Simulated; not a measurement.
Values are calculated unless marked as measured or tabulated.
All-electron atom: N V in [He] 2s1. Code: a radial shooting solver on a logarithmic mesh with Libxc functionals. Model: scalar-relativistic Kohn-Sham, PBE, spin-unpolarised, spherical densities, finite nucleus; Fermi nuclear charge, rms radius 2.5582 fm; without spin polarisation the odd electron is poorly described.

Unscreened Slater integrals over Kohn-Sham orbitals (eV).

F0(2s,2s): 23.326
F0(2s,1s): 32.641
G0(2s,1s): 2.9404
F0(1s,1s): 112.31

Time and hardware: the run behind this took 0.03 s of wall time on one thread (processor not recorded).
